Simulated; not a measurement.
C3H9As, charge +1, doublet, at a GFN2-xTB geometry (a state made from the parent by changing its charge; the spin is typed, not shown lowest), atoms displaced at random by about 0.03 Å a coordinate; PBE0/STO-3G, gradient.

Input for the program:
Input:
```yaml
crystal:
  periodic: [false, false, false]
  atoms:
    - {symbol: C, position_ang: [-0.36165604, 1.79623423, -0.10783922]}
    - {symbol: As, position_ang: [-0.08009219, -0.07189280, 0.28200806]}
    - {symbol: C, position_ang: [1.79397895, -0.44758686, -0.17182564]}
    - {symbol: C, position_ang: [-1.22225798, -1.12999982, -0.79999120]}
    - {symbol: H, position_ang: [-0.14419447, 1.97910748, -1.21222484]}
    - {symbol: H, position_ang: [0.30656695, 2.46188445, 0.41604819]}
    - {symbol: H, position_ang: [-1.39676168, 2.11220058, 0.06081854]}
    - {symbol: H, position_ang: [1.91441894, -0.27268850, -1.16591495]}
    - {symbol: H, position_ang: [2.01917551, -1.51051839, 0.07364400]}
    - {symbol: H, position_ang: [2.48830126, 0.11460838, 0.44038108]}
    - {symbol: H, position_ang: [-1.04912626, -0.91848612, -1.79593427]}
    - {symbol: H, position_ang: [-1.07577525, -2.21655009, -0.54786665]}
    - {symbol: H, position_ang: [-2.24339814, -0.94838426, -0.52850118]}
basis:
  gaussian:
    orbitals: STO-3G
hamiltonian:
  xc: pbe0
total_charge: 1
magnetization: {spin_polarized: true, initial_magnetization: 1}
output: {forces: true}
```

### Question
What does the program print? Leave out banner, timings and long lists.

### Answer

```
Functional definition: PBE0
513 factors; integrals over basis functions are off by at most 3.7e-5 eV
mean field evaluation 1: about -63356.7620 eV, gradient 1.2e1 eV
mean field evaluation 2: about -63357.1050 eV, gradient 1.0e1 eV
mean field evaluation 4: about -63357.8100 eV, gradient 2.0e-1 eV
mean field evaluation 8: about -63357.7559 eV, gradient 6.8e-3 eV
mean field -63357.75593500 eV, -2328.3545851817 hartree, gradient 2.2e-5 eV, S^2 0.750870; 0 other end points of the search recorded, 0 dependent functions left out
the calculation of the forces begins
reference -63357.75595676 eV, -2328.3545859815 hartree; 30, 29 occupied and 12, 13 virtual orbitals, 513 factors
Total energy: -63357.75595676 eV, -2328.3545859815 hartree
Atom 0 at    -0.361656     1.796234    -0.107839 Å, force    -0.272906    -0.022990    -2.020764 eV/Å
Atom 1 at    -0.080092    -0.071893     0.282008 Å, force     1.332830     0.896054    -0.406429 eV/Å
Atom 2 at     1.793979    -0.447587    -0.171826 Å, force    -1.326532    -2.178331     4.723885 eV/Å
Atom 3 at    -1.222258    -1.130000    -0.799991 Å, force     0.058371    -2.296134     3.756660 eV/Å
Atom 4 at    -0.144194     1.979107    -1.212225 Å, force    -0.293583    -0.548027     1.235396 eV/Å
Atom 5 at     0.306567     2.461884     0.416048 Å, force     0.508272     0.192922     0.782004 eV/Å
Atom 6 at    -1.396762     2.112201     0.060819 Å, force    -0.088148    -0.127256     0.194011 eV/Å
Atom 7 at     1.914419    -0.272689    -1.165915 Å, force     0.631924     0.778561    -4.124958 eV/Å
Atom 8 at     2.019176    -1.510518     0.073644 Å, force    -0.318013     0.498042    -0.471763 eV/Å
Atom 9 at     2.488301     0.114608     0.440381 Å, force     0.134009     0.791729     0.156522 eV/Å
Atom 10 at    -1.049126    -0.918486    -1.795934 Å, force     0.491364     0.446615    -3.170451 eV/Å
Atom 11 at    -1.075775    -2.216550    -0.547867 Å, force     0.236929     1.011963    -0.648349 eV/Å
Atom 12 at    -2.243398    -0.948384    -0.528501 Å, force    -1.094516     0.556851    -0.005764 eV/Å
Dipole moment:    -0.007443    -0.007313    -0.024050 e Å
```
